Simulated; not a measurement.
Fr IV, configuration [Hg] 6p4.

All-electron calculation, Dirac Kohn-Sham, PW91, spin-unpolarised, spherical densities, finite nucleus; open shells fill j = l - 1/2 first; Fermi nuclear charge, rms radius 5.6951 fm. Program: a radial shooting solver on a logarithmic mesh with Libxc functionals.

Energy parts (eV):
total: -661739.26
kinetic: 787794.02
electron-nucleus: -1686311.48
Hartree: 248591.08
exchange-correlation: -11812.88

Orbitals (lengths in bohr, moments of r in powers of bohr):
\begin{tabular}{lrrrr}
orbital & occ. & eigenvalue (eV) & <r^2> & small-component weight \\ \hline
1s1/2 & 2 & -101135.9 & 0.0003058 & 1.12e-01 \\
2s1/2 & 2 & -18507.44 & 0.004546 & 2.61e-02 \\
2p1/2 & 2 & -17826.93 & 0.003164 & 2.62e-02 \\
2p3/2 & 4 & -14917.46 & 0.004337 & 2.26e-02 \\
3s1/2 & 2 & -4585.191 & 0.02940 & 8.87e-03 \\
3p1/2 & 2 & -4273.527 & 0.02654 & 8.83e-03 \\
3p3/2 & 4 & -3613.379 & 0.03276 & 7.78e-03 \\
3d3/2 & 4 & -3104.869 & 0.02477 & 7.67e-03 \\
3d5/2 & 6 & -2967.282 & 0.02644 & 7.40e-03 \\
4s1/2 & 2 & -1129.819 & 0.1385 & 3.14e-03 \\
4p1/2 & 2 & -991.3896 & 0.1391 & 3.04e-03 \\
4p3/2 & 4 & -824.3631 & 0.1684 & 2.64e-03 \\
4d3/2 & 4 & -599.7315 & 0.1710 & 2.43e-03 \\
4d5/2 & 6 & -568.6499 & 0.1806 & 2.33e-03 \\
4f5/2 & 6 & -274.9952 & 0.1838 & 1.98e-03 \\
4f7/2 & 8 & -267.3721 & 0.1891 & 1.94e-03 \\
5s1/2 & 2 & -248.0333 & 0.6301 & 9.33e-04 \\
5p1/2 & 2 & -197.1023 & 0.6994 & 8.44e-04 \\
5p3/2 & 4 & -161.2511 & 0.8529 & 7.12e-04 \\
5d3/2 & 4 & -87.5154 & 1.170 & 5.27e-04 \\
5d5/2 & 6 & -82.5148 & 1.245 & 4.98e-04 \\
6s1/2 & 2 & -54.1176 & 3.274 & 2.06e-04 \\
6p1/2 & 2 & -40.5868 & 4.171 & 1.62e-04 \\
6p3/2 & 2 & -35.1073 & 5.132 & 1.32e-04 \\
\end{tabular}

The highest occupied level is 6p3/2 at -35.107 eV. The density falls to 0.001 e/bohr^3 at r = 3.74 bohr. For comparison, the ionisation energy in NIST's Atomic Spectra Database is 39 eV (theoretical). In exact Kohn-Sham theory the highest level is minus the ionisation energy, but local and semilocal functionals leave it too shallow, through self-interaction and a potential that decays too fast; potentials with the right tail come closer.

Beside tabulated values, note that spin-unpolarised runs miss the spin-polarisation part of the exchange energy of open shells.

Cost: the run behind this took 0.28 s on one thread (processor not recorded).
